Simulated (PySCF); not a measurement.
Species: C4H8OSi.
SMILES: `O=C1CC[C@@H]1[SiH3]`

Jobs on this species (14 atoms, 54 electrons) with PySCF (density fitting). Hardware of each: Arm Neoverse N1, one thread (shared host). The host was shared with other jobs, so the times are rough. Peak memory is the resident size of the whole Python process, interpreter and libraries included.

```json
{"level and settings": "delta-SCF UKS B3LYP, pcX-2 on the ionised atom, pcseg-1 elsewhere, spin-free X2C", "work": "ΔSCF core ionisation, 7 holes", "basis functions": "170", "SCF cycles": "?", "wall time": "?", "peak memory": "?"}
{"level and settings": "delta-SCF UKS PBE, pcX-2 on the ionised atom, pcseg-1 elsewhere, spin-free X2C", "work": "ΔSCF core ionisation, 7 holes", "basis functions": "170", "SCF cycles": "?", "wall time": "?", "peak memory": "?"}
{"level and settings": "delta-SCF UKS SCAN, pcX-2 on the ionised atom, pcseg-1 elsewhere, spin-free X2C", "work": "ΔSCF core ionisation, 7 holes", "basis functions": "170", "SCF cycles": "?", "wall time": "?", "peak memory": "?"}
{"level and settings": "delta-SCF UKS SCAN, pcX-1 on the ionised atom, pcseg-1 elsewhere, spin-free X2C", "work": "ΔSCF core ionisation, 7 holes", "basis functions": "150", "SCF cycles": "115", "wall time": "68 s", "peak memory": "0.50 GiB"}
{"level and settings": "PBE0-D3(BJ)/def2-SVP, grid level 1", "work": "geometry optimisation from a GFN2-xTB start shaken at random", "basis functions": "128", "SCF cycles": "28", "wall time": "38 s", "peak memory": "0.51 GiB"}
{"level and settings": "delta-SCF UKS SCAN, def2-TZVP on the ionised atom, pcseg-1 elsewhere, spin-free X2C", "work": "ΔSCF core ionisation, 7 holes", "basis functions": "147", "SCF cycles": "113", "wall time": "76 s", "peak memory": "0.50 GiB"}
{"level and settings": "delta-SCF UKS SCAN, pcX-2 on the ionised atom, pcseg-1 elsewhere, non-relativistic", "work": "ΔSCF core ionisation, 7 holes", "basis functions": "170", "SCF cycles": "114", "wall time": "79 s", "peak memory": "0.73 GiB"}
{"level and settings": "delta-SCF UKS PBE0, pcX-2 on the ionised atom, pcseg-1 elsewhere, spin-free X2C", "work": "ΔSCF core ionisation, 7 holes", "basis functions": "170", "SCF cycles": "102", "wall time": "93 s", "peak memory": "0.74 GiB"}
```

Fill in the missing figures.

- delta-SCF UKS B3LYP, pcX-2 on the ionised atom, pcseg-1 elsewhere, spin-free X2C; ΔSCF core ionisation, 7 holes: 95 s, 0.67 GiB, 103 SCF cycles
- delta-SCF UKS PBE, pcX-2 on the ionised atom, pcseg-1 elsewhere, spin-free X2C; ΔSCF core ionisation, 7 holes: 51 s, 0.64 GiB, 112 SCF cycles
- delta-SCF UKS SCAN, pcX-2 on the ionised atom, pcseg-1 elsewhere, spin-free X2C; ΔSCF core ionisation, 7 holes: 83 s, 0.70 GiB, 115 SCF cycles

What do all jobs in the table cost together?

About 9.7 min; the longest takes about 16 % of that, and about 2.5 times as long as the shortest.
